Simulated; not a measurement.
`[CH3][Sn]([CH3])([CH3])[Cl]` + `F[Si]Br` → `[CH3][Sn]([CH3])([F])[Cl]` + `C[Si]Br`  (redistribution)

Calculated with an electronic-structure code (gas phase, PBE0-D4/def2-TZVP geometries, no zero-point term in ΔE). CCSD(T)/CBS adds triple-zeta CCSD(T) − MP2 to the extrapolated MP2 energy (def2 sets, frozen cores). DFT in def2-TZVPP. B3LYP here is the variant with VWN-RPA as its local correlation; programs differ in this. def2 core potentials past Kr. For Br, Sn outer-core shells are correlated without core-valence functions, which leaves a few kJ/mol of doubt a bond. Scalar relativity is left out up to krypton.

Is it downhill or uphill in electronic energy at CCSD(T)/CBS, and by how much? (Best estimate.)

Computed: Uphill: ΔE = +0.99 eV.

What do these levels give: PBE0-D4, B3LYP-D4, ωB97X-V, HF/def2-TZVPP, HF/def2-QZVPP, HF/CBS(def2)? (An estimate is asked.)

The calculation gave: PBE0-D4 0.93, B3LYP-D4 0.96, ωB97X-V 0.94, HF/def2-TZVPP 0.93, HF/def2-QZVPP 0.92, HF/CBS(def2) 0.92 eV.

Largest T1 diagnostic among the species: 0.012.

In def2-TZVPP, CCSD(T) changes the Hartree–Fock value by +0.10 eV (the triples alone add +0.00 eV) and MP2 changes it by +0.16 eV.

Wall-clock times of runs on species here: PBE0-D4/def2-TZVP vibrational analysis (3 runs), 11 s to 2.7 min each. They ran on 2 to 4 threads of AMD EPYC 7R13 or Arm Neoverse V1 (where recorded), plus one NVIDIA H100 GPU for one of the runs. Some shared hosts and GPUs; development build.
